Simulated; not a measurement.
Results of a calculation; reference values are marked as such.
Problem. These are the eigenvalues of the occupied orbitals of an atom or ion with whole-number occupations (eV). Level of theory: Dirac Kohn-Sham, PBEsol, spin-unpolarised, spherical densities, finite nucleus; Fermi nuclear charge, rms radius of each element as measured or else 0.836 A^(1/3) + 0.57 fm (a radial shooting solver on a logarithmic mesh with Libxc functionals).

orbital  eigenvalue
1s1/2     -131742.7
2s1/2     -25183.03
2p1/2     -24365.53
2p3/2     -19372.32
3s1/2     -6528.291
3p1/2     -6147.547
3p3/2     -4981.211
3d3/2     -4376.304
3d5/2     -4147.049
4s1/2     -1776.552
4p1/2     -1600.670
4p3/2     -1288.280
4d3/2     -1008.345
4d5/2     -951.9775
4f5/2     -583.2805
4f7/2     -567.9311
5s1/2     -468.7236
5p1/2     -397.1904
5p3/2     -317.7550
5d3/2     -212.0291
5d5/2     -199.9751
6s1/2     -129.8292
6p1/2     -106.6222
6p3/2      -90.5644
5f5/2      -83.4231
5f7/2      -81.5114

Which element is it, and in what charge state? The configuration may be excited. Open shells, if any, are shared by 2j + 1.

Solution. Z = 97, berkelium, charge +6: Bk6+ in [Rn] 5f5. The list shows which subshells hold electrons but not how many an open one holds; the 1s level, -4841.5 hartree, gives Z - s = 98.4 by -(Z - s)^2/2, which with screening and relativity narrows Z to a few neighbours, and the depths of the outer levels then fix element, charge and occupations together.

Time and hardware: the run behind this took 0.18 s (wall time) on one thread (processor not recorded).
